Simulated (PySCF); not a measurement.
# The 11-electron isoelectronic series, non-relativistic

All values are computed (PySCF 2.14, energy differences of UHF-based or UKS calculations, no spin-orbit coupling). Each ion has its own even-tempered basis scaled to its charge (20s14p6d6f for the first); frozen: 1s2. Ionisation energies in eV, correlation energies of the ion in mhartree.

```tsv
ion	configuration	UHF	LDA	PBE	PBE0	r2SCAN	MP2 (outer shells)	CCSD (outer shells)	E_corr MP2	E_corr CCSD(T)	NIST (with spin-orbit, Breit and QED)
Mg⁺	[Ne] 3s1 (2S)	14.723	15.351	15.337	15.232	15.018	14.984	n/a	-293.2	n/a	15.035
Ca⁹⁺	[Ne] 3s1 (2S)	209.81	211.20	211.51	211.17	210.13	210.33	210.34	-304.0	-308.5	211.28 (s)
Ni¹⁷⁺	[Ne] 3s1 (2S)	600.86	602.69	603.52	602.95	600.92	601.46	601.46	-310.3	-313.4	607.02 (s)
Br²⁴⁺	[Ne] 3s1 (2S)	1101.9	1104.1	1105.4	1104.6	1101.7	1102.6	n/a	-313.5	n/a	1119.2 (s)
Mo³¹⁺	[Ne] 3s1 (2S)	1751.1	1753.5	1755.4	1754.4	1750.7	1751.8	1751.8	-315.3	-317.4	1790.93 ± 0.06 (s)
Sn³⁹⁺	[Ne] 3s1 (2S)	2674.3	2676.9	2679.5	2678.3	2673.5	2674.9	2674.9	-317.1	-318.7	2762.49 ± 0.08 (s)
Ce⁴⁷⁺	[Ne] 3s1 (2S)	3790.7	3793.6	3796.8	3795.4	3789.6	3791.4	3791.4	-318.3	-319.7	3963 ± 4 (t)
Dy⁵⁵⁺	[Ne] 3s1 (2S)	5100.5	5103.6	5107.5	5105.8	5099.1	5101.1	5101.2	-319.2	-320.4	5412 ± 5 (t)
W⁶³⁺	[Ne] 3s1 (2S)	6603.6	6607.0	6611.5	6609.6	6601.9	6604.3	6604.3	-319.9	-321.0	7130 ± 7 (s)
Pb⁷¹⁺	[Ne] 3s1 (2S)	8300.0	8303.6	8308.8	8306.8	8298.1	8300.7	8300.7	-320.4	-321.4	9150 ± 60 (t)
Th⁷⁹⁺	[Ne] 3s1 (2S)	10189.7	10193.5	10199.4	10197.1	10187.4	10190.4	10190.4	-321.0	-321.9	11510 ± 140 (t)
Cm⁸⁵⁺	[Ne] 3s1 (2S)	11733.7	11737.7	11744.1	11741.7	11731.2	11734.4	11734.4	-321.3	-322.1	13550 ± 220 (t)
Rf⁹³⁺	[Ne] 3s1 (2S)	13961.9	13966.1	13973.2	13970.5	13959.1	13962.6	13962.6	-321.6	-322.4	16700 ± 400 (t)
```

Each ion has its own basis, which adds noise of up to about 0.1 % along the series.

NIST values marked (s) are semi-empirical, (t) theoretical. Open shells are high-spin determinants of the terms that Hund's rules give.

All relativistic terms are absent from the calculated values; where these lie close to NIST, scalar and spin-orbit shifts of opposite sign can cancel.
